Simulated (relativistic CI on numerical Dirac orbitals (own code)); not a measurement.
## Level scheme of Ts XCI

Computed by Dirac-Coulomb-Breit CI, KLI orbitals optimised for each configuration, model QED (radiative potential, 1s self-energy scaled to tabulated hydrogen-like ionisation energies up to Z = 110 and extrapolated), unscaled Slater integrals (own radial code, finite nucleus).

Configuration list (outside the closed core [Ne]): 3s2.3p6.3d9, 3s2.3p5.3d10, 3s.3p6.3d10, 3s2.3p6.3d8.4s, 3s2.3p6.3d8.4p, 3s2.3p6.3d8.4d, 3s2.3p4.3d10.4s, 3s2.3p5.3d9.4s, 3s2.3p6.3d7.4s2, 3s2.3p6.3d8.4f, 3s2.3p4.3d10.4p, 3s2.3p6.3d7.4s.4p, 3s2.3p5.3d9.4p, 3s2.3p4.3d10.4d, 3s2.3p6.3d7.4s.4d, 3s2.3p6.3d8.5s, 3s2.3p6.3d7.4p2, 3s2.3p5.3d8.4s2, 3s2.3p5.3d9.4d, 3s.3p5.3d10.4s, 3s2.3p6.3d8.5p, 3s2.3p6.3d7.4p.4d, 3s2.3p5.3d9.4f, 3s2.3p5.3d8.4s.4p, 3s2.3p6.3d8.5d, 3s2.3p6.3d8.5f, 3s.3p6.3d9.4s, 3s2.3p6.3d8.5g, 3s.3p5.3d10.4p, 3s2.3p6.3d7.4d2, 3s2.3p5.3d8.4s.4d, 3s2.3p5.3d8.4p2, 3s2.3p4.3d9.4s2, 3s2.3p6.3d8.6s, 3s.3p5.3d10.4d, 3s.3p6.3d8.4s2. Levels of other configurations are missing.

The lowest level is 3s2.3p6.3d9 2D_5/2, with 100 % of that term; Hund's rules for 3s2.3p6.3d9 give 2D with J = 5/2, in agreement.

```
No.   Configuration  Term    J   E (eV)    %  Next component (%)  Landé g         jj configuration (%)
  1     3s2.3p6.3d9    2D  5/2     0.00  100                        1.168                3d5/2^5 (100)
  2     3s2.3p6.3d9    2D  3/2   584.08  100                        0.764        3d3/2^3 3d5/2^6 (100)
  3    3s2.3p5.3d10   2P°  3/2  1304.86  100                        1.298                3p3/2^3 (100)
  4  3s2.3p6.3d8.4s    4F  9/2  4258.32   82               18 2G    1.262             3d5/2^4 4s (100)
  5  3s2.3p6.3d8.4s    2F  7/2  4265.19   61               21 4F    1.083             3d5/2^4 4s (100)
  6  3s2.3p6.3d8.4s    2D  5/2  4277.67   48               45 4P    1.328             3d5/2^4 4s (100)
  7  3s2.3p6.3d8.4s    2D  3/2  4281.39   48               36 2P    0.999             3d5/2^4 4s (100)
  8  3s2.3p6.3d8.4s    2S  1/2  4319.49   58               29 4P    1.983             3d5/2^4 4s (100)
  9  3s2.3p6.3d8.4p   4D°  7/2  4468.11   44              26 2F°    1.232          3d5/2^4 4p1/2 (100)
 10  3s2.3p6.3d8.4p   2G°  9/2  4470.10   41              25 4G°    1.113          3d5/2^4 4p1/2 (100)
 11  3s2.3p6.3d8.4p   2P°  3/2  4486.48   30              29 2D°    1.268          3d5/2^4 4p1/2 (100)
 12  3s2.3p6.3d8.4p   2F°  5/2  4487.58   39              30 2D°    1.060          3d5/2^4 4p1/2 (100)
 13  3s2.3p6.3d8.4p   2P°  1/2  4527.35   67              23 4D°    0.639          3d5/2^4 4p1/2 (100)
 14  3s2.3p6.3d8.4s    4F  7/2  4843.47   77               23 2F    1.183     3d3/2^3 3d5/2^5 4s (100)
 15  3s2.3p6.3d8.4s    4F  5/2  4845.80   63               35 2F    0.941     3d3/2^3 3d5/2^5 4s (100)
 16  3s2.3p6.3d8.4s    4P  5/2  4861.71   49               23 2F    1.277     3d3/2^3 3d5/2^5 4s (100)
 17  3s2.3p6.3d8.4s    4P  3/2  4863.84   28               26 2P    1.070     3d3/2^3 3d5/2^5 4s (100)
 18  3s2.3p6.3d8.4s    2G  9/2  4866.92   82               18 4F    1.119     3d3/2^3 3d5/2^5 4s (100)
 19  3s2.3p6.3d8.4s    2G  7/2  4869.36   81               16 2F    0.905     3d3/2^3 3d5/2^5 4s (100)
 20  3s2.3p6.3d8.4s    4P  3/2  4873.62   64               33 2P    1.532     3d3/2^3 3d5/2^5 4s (100)
 21  3s2.3p6.3d8.4s    2P  1/2  4878.05   67               33 4P    1.304     3d3/2^3 3d5/2^5 4s (100)
 22    3s2.3p5.3d10   2P°  1/2  4880.37  100                        0.609          3p1/2 3p3/2^4 (100)
 23  3s2.3p6.3d8.4p   4G°  7/2  5051.94   54              19 2G°    0.988  3d3/2^3 3d5/2^5 4p1/2 (100)
 24  3s2.3p6.3d8.4p   4F°  5/2  5054.58   38              27 4D°    1.083  3d3/2^3 3d5/2^5 4p1/2 (100)
 25  3s2.3p6.3d8.4p   2D°  3/2  5070.29   26              23 4D°    1.167  3d3/2^3 3d5/2^5 4p1/2 (100)
 26  3s2.3p6.3d8.4p   2D°  5/2  5073.14   29              26 2F°    1.060  3d3/2^3 3d5/2^5 4p1/2 (100)
 27  3s2.3p6.3d8.4p   2H°  9/2  5074.34   60              29 2G°    0.970  3d3/2^3 3d5/2^5 4p1/2 (100)
 28  3s2.3p6.3d8.4p   4P°  1/2  5079.66   51              28 4D°    1.754  3d3/2^3 3d5/2^5 4p1/2 (100)
 29  3s2.3p6.3d8.4p   2F°  7/2  5081.04   53              33 2G°    1.059  3d3/2^3 3d5/2^5 4p1/2 (100)
 30  3s2.3p6.3d8.4p   4D°  3/2  5087.37   41              32 2P°    1.256  3d3/2^3 3d5/2^5 4p1/2 (100)
 31     3s.3p6.3d10    2S  1/2  5363.30  100                        1.946                     3s (100)
 32  3s2.3p6.3d8.4s    4F  3/2  5439.52   65               29 2D    0.532     3d3/2^2 3d5/2^6 4s (100)
 33  3s2.3p6.3d8.4s    2F  5/2  5442.03   37               29 2D    1.010     3d3/2^2 3d5/2^6 4s (100)
 34  3s2.3p6.3d8.4s    2S  1/2  5487.60   42               38 4P    1.967     3d3/2^2 3d5/2^6 4s (100)
 35  3s2.3p5.3d9.4s   4F°  9/2  5526.93  100                        1.301     3p3/2^3 3d5/2^5 4s (100)
 36  3s2.3p5.3d9.4s   2F°  7/2  5538.72   74              26 4F°    1.134     3p3/2^3 3d5/2^5 4s (100)
 37  3s2.3p5.3d9.4s   2D°  5/2  5548.69   48              41 4P°    1.333      3p3/2^3 3d5/2^5 4s (99)
 38  3s2.3p5.3d9.4s   2D°  3/2  5554.14   52              33 2P°    1.015     3p3/2^3 3d5/2^5 4s (100)
 39  3s2.3p5.3d9.4s   4D°  7/2  5576.15   72              25 2F°    1.320      3p3/2^3 3d5/2^5 4s (99)
 40  3s2.3p5.3d9.4s   2D°  5/2  5582.19   57              25 2F°    1.103      3p3/2^3 3d5/2^5 4s (98)
 41  3s2.3p5.3d9.4s   2P°  1/2  5599.75   79              11 4P°    0.786      3p3/2^3 3d5/2^5 4s (99)
 42  3s2.3p5.3d9.4s   2P°  3/2  5600.79   64              25 4P°    1.376      3p3/2^3 3d5/2^5 4s (99)
 43  3s2.3p6.3d8.4p   4G°  5/2  5647.14   47              38 2F°    0.744  3d3/2^2 3d5/2^6 4p1/2 (100)
 44  3s2.3p6.3d8.4p   2D°  3/2  5658.27   43              30 4F°    0.797  3d3/2^2 3d5/2^6 4p1/2 (100)
 45  3s2.3p6.3d8.4p   2P°  1/2  5697.95   55              32 4D°    0.638  3d3/2^2 3d5/2^6 4p1/2 (100)
```

Energies count from the lowest computed level; ° marks odd parity. Filled j subshells are mostly left out of the jj labels.

The mean weight of the leading LS term, summed over parents, in these 45 levels is 60 %, and that of the leading jj configuration (from the same eigenvectors) 100 %, so jj coupling describes them better and the LS labels are nominal.

At this charge energies of transitions that change n are usually good to better than 1 %, and those within a shell (Δn = 0) to a few per cent.

LS names give the leading component of a level, which can be under half, so a name can repeat, a term be missing and a line seem to break the LS rules.

The run behind this took 5.6 s of wall time on one thread (processor not recorded).
